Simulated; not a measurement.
Program: an electronic-structure code.

Input:

```yaml
crystal:
  lattice:
    - [0.0, 5.43, 5.43]
    - [5.43, 0.0, 5.43]
    - [5.43, 5.43, 0.0]
  atoms:
    - { symbol: Si, position: [0.00265083, -0.00298032, -0.00302253] }
    - { symbol: Si, position: [0.130008, 0.12339906, 0.12334239] }
    - { symbol: Si, position: [0.00249418, -0.00293256, 0.50349265] }
    - { symbol: Si, position: [0.1244457, 0.1261652, 0.62473407] }
    - { symbol: Si, position: [0.00244192, 0.50357192, -0.00296726] }
    - { symbol: Si, position: [0.12441198, 0.62478071, 0.12615629] }
    - { symbol: Si, position: [7.789e-05, 0.4999832, 0.49997213] }
    - { symbol: Si, position: [0.12431219, 0.62479204, 0.6247411] }
    - { symbol: Si, position: [0.49873428, 0.00067401, 0.00050847] }
    - { symbol: Si, position: [0.62253665, 0.12307541, 0.12297601] }
    - { symbol: Si, position: [0.49679559, -0.00300532, 0.50325292] }
    - { symbol: Si, position: [0.62236028, 0.12307004, 0.63185511] }
    - { symbol: Si, position: [0.49675754, 0.50337833, -0.00308726] }
    - { symbol: Si, position: [0.62230405, 0.63202932, 0.12296176] }
    - { symbol: Si, position: [0.49663504, 0.5033936, 0.5032628] }
    - { symbol: Si, position: [0.62628294, 0.62469145, 0.62460908] }
    - { symbol: Si, position: [0.74876113, 0.25066362, 0.25049646] }
basis:
  ecutwfc: 420.0
kpoints:
  mp_grid: { grid: [2, 2, 2] }
hamiltonian:
  xc: pbesol
  pseudopotentials: { kind: paw, paw: { folder: soft_1 } }
scf:
  occupations: { method: gaussian, width: 0.05 }
  lower_state_search: "off"
  max_iter: 56
neb:
  images: 5
  f_tol: 0.03
  initial_path: linear
  max_iterations: 8
  final_atoms:
    - { symbol: Si, position: [0.0009384, 0.0003017, -0.00013937] }
    - { symbol: Si, position: [0.12499746, 0.12504825, 0.1248731] }
    - { symbol: Si, position: [0.00063502, 0.00023064, 0.49872018] }
    - { symbol: Si, position: [0.12265164, 0.12159397, 0.62763803] }
    - { symbol: Si, position: [0.00077632, 0.4988785, -0.0001364] }
    - { symbol: Si, position: [0.12279006, 0.6279903, 0.12108341] }
    - { symbol: Si, position: [-0.00469173, 0.50164511, 0.50122635] }
    - { symbol: Si, position: [0.12243649, 0.62802996, 0.62770393] }
    - { symbol: Si, position: [0.49878884, 0.00046568, -6.871e-05] }
    - { symbol: Si, position: [0.62862101, 0.1217363, 0.12109715] }
    - { symbol: Si, position: [0.50279369, -0.00684842, 0.50155119] }
    - { symbol: Si, position: [0.62824798, 0.12181597, 0.62767019] }
    - { symbol: Si, position: [0.50296113, 0.50209606, -0.00758364] }
    - { symbol: Si, position: [0.62840355, 0.62817611, 0.12116398] }
    - { symbol: Si, position: [0.50251728, 0.50206159, 0.5015282] }
    - { symbol: Si, position: [0.62657598, 0.62446861, 0.62376047] }
  order_check: true
```

Run as:

```bash
$ dft run input.yaml --threads 1 --pin off --max-ram 3072MiB --backend cpu --events-out ev --progress --plain --runs-dir out
```

Task: What does the program answer?

Result: The input was rejected before any iteration.

```
Error: invalid value for `neb.final_atoms`: lists 16 atoms but crystal.atoms has 17 — the final endpoint must contain the same atoms in the same order
```

Timing: the PBEsol path search behind this (17 atoms in its input) lasted 0.02 s of wall time on one thread of Arm Neoverse V2. The host was shared with other jobs. The program was a development build.
